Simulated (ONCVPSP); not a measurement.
# Cutoff test, lithium, ONCV

- Element: Li (Z = 3)
- Generator: ONCVPSP 4.0.1
- Type: optimised norm-conserving Vanderbilt (ONCV)
- Functional: PBEsol
- Relativity: scalar-relativistic
- Frozen core: none
- Valence charge: 3
- Reference configuration: 1s2 2s1
- Partial waves: 1s+2s: rc 0.95 bohr, ncon 4, nbas 9, qcut 15.9 1/bohr, 3 projectors, debl 0.3 Ha; p scattering state at 0.43 Ha: rc 0.85 bohr, ncon 3, nbas 6, qcut 10.2 1/bohr, 3 projectors, debl 2.8 Ha; d scattering state at 0.08 Ha: rc 0.75 bohr, ncon 5, nbas 8, qcut 10.8 1/bohr, local
- Local potential: the d channel
- Core correction: none

Problem. For each optimised wave give the share of its norm inside rc, the residual kinetic energy above qcut (Ha) and the cutoffs (Ha) for errors of 10, 1, 0.1 and 0.01 mHa per electron.

Solution.

| wave | norm inside rc | residual KE | 10 mHa | 1 mHa | 0.1 mHa | 0.01 mHa |
| --- | --- | --- | --- | --- | --- | --- |
| 1s | 0.858 | 2.9e-09 | 50.7 | 68.9 | 84.6 | 97.8 |
| 2s | 0.014 | 8.6e-09 | 21.4 | 43.3 | 64.0 | 81.2 |
| s projector 3 | 0.015 | 9.4e-09 | 22.4 | 44.4 | 65.2 | 82.5 |
| p projector 1 | 0.054 | 6.9e-06 | 8.1 | 20.6 | 33.2 | 48.9 |
| p projector 2 | 0.069 | 1.4e-05 | 14.4 | 28.6 | 42.6 | 54.0 |
| p projector 3 | 0.083 | 7.1e-05 | 20.5 | 37.7 | 50.3 | 63.4 |
| d projector 1 | 0.000 | 8.3e-09 | 0.3 | 0.7 | 1.5 | 4.3 |

The occupied waves need 69 Ha and 85 Ha for 1 and 0.1 mHa. Rows with under 1 % of the norm inside rc give no meaningful cutoff.

The ONCVPSP run behind this took 5.5 s on one thread (processor not recorded).
